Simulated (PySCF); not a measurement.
Species: C3H8O2Si.
Bonds: C1–C2, C2–O3, O3–Si4, Si4–O5, O5–C6, C1–C6. Hydrogens: H7, H8 on C1; H9, H10 on C2; H11, H12 on Si4; H13, H14 on C6.

The same species was optimised twice, with GFN2-xTB and with PBE0-D3(BJ)/def2-SVP (PySCF), and the same property calculations (PySCF, gas phase) were run on both structures.

```csv
coordinate,GFN2-xTB,PBE0-D3(BJ)/def2-SVP,change
Si4–O5 (Å),1.632,1.664,+0.032
O3–Si4 (Å),1.632,1.665,+0.033
C2–O3 (Å),1.401,1.413,+0.012
O5–C6 (Å),1.401,1.412,+0.011
C1–C2 (Å),1.525,1.524,-0.001
C1–C6 (Å),1.525,1.524,-0.001
C2–O3–Si4 (°),122.2,118.8,-3.4
Si4–O5–C6 (°),122.2,118.9,-3.3
O3–Si4–O5 (°),108.6,106.2,-2.4
C2–C1–C6 (°),110.7,112.5,+1.8
C1–C6–O5 (°),112.4,112.1,-0.3
C1–C2–O3 (°),112.4,112.0,-0.4
```

Rotational constants: A = 4275, B = 3435, C = 2087 MHz (GFN2-xTB) against A = 4217, B = 3380, C = 2056 MHz (PBE0-D3(BJ)/def2-SVP). Point groups within 0.08 Å: Cs and Cs. Atoms that the bonding makes alike are paired by their places after alignment.

On the GFN2-xTB structure: isotropic polarisability (au) 64.1 [B3LYP/def2-SVPD]; HOMO (eV) -7.56 [B3LYP/def2-SVPD]; LUMO (eV) 0.20 [B3LYP/def2-SVPD]; dipole (D) 1.95 [B3LYP/def2-SVPD]; HOMO (eV) -7.74 [PBE0/pcSseg-1]; LUMO (eV) 1.09 [PBE0/pcSseg-1]; dipole (D) 2.04 [PBE0/pcSseg-1]; GIAO shielding of C1 (ppm) 150.2 [PBE0/pcSseg-1]; GIAO shielding of C2/C6 (mean) (ppm) 119.8 [PBE0/pcSseg-1]; GIAO shielding of O3/O5 (mean) (ppm) 301.8 [PBE0/pcSseg-1]; GIAO shielding of Si4 (ppm) 381.8 [PBE0/pcSseg-1].

Task: What do these properties become on the PBE0-D3(BJ)/def2-SVP structure?

Result: 
```tsv
property	level	on GFN2-xTB	on PBE0-D3(BJ)/def2-SVP	change
isotropic polarisability (au)	B3LYP/def2-SVPD	64.1	66.0	+1.9
HOMO (eV)	B3LYP/def2-SVPD	-7.56	-7.78	-0.22
LUMO (eV)	B3LYP/def2-SVPD	0.20	0.25	+0.05
dipole (D)	B3LYP/def2-SVPD	1.95	1.90	-0.05
energy, GFN2-xTB geometry as zero (kcal/mol)	B3LYP/def2-SVPD	0.0	-3.5	-3.5
HOMO (eV)	PBE0/pcSseg-1	-7.74	-7.96	-0.22
LUMO (eV)	PBE0/pcSseg-1	1.09	0.97	-0.12
dipole (D)	PBE0/pcSseg-1	2.04	1.99	-0.05
energy, GFN2-xTB geometry as zero (kcal/mol)	PBE0/pcSseg-1	0.0	-2.7	-2.7
GIAO shielding of C1 (ppm)	PBE0/pcSseg-1	150.2	149.7	-0.5
GIAO shielding of C2/C6 (mean) (ppm)	PBE0/pcSseg-1	119.8	117.9	-1.9
GIAO shielding of O3/O5 (mean) (ppm)	PBE0/pcSseg-1	301.8	284.8	-17.0
GIAO shielding of Si4 (ppm)	PBE0/pcSseg-1	381.8	377.1	-4.7
```

The heavy atoms differ by 0.095 Å rms after alignment (one structure mirrored). Among bonds between heavy atoms O3–Si4 and Si4–O5 change most and about equally (+0.032 to +0.033 Å). Changes are differences of the printed values. Neither structure is proved a minimum here.

Wall time of the runs with 14 atoms in the input: PBE0/pcSseg-1 NMR shielding (2 runs), 13 to 14 s each; PBE0-D3(BJ)/def2-SVP geometry optimisation, 37 s; TDDFT B3LYP/def2-SVPD (2 runs), 26 to 70 s each. They ran on one thread of AMD EPYC 9R45 (where recorded). Each time covers all that its run computed. Some hosts were shared, so the times are rough.
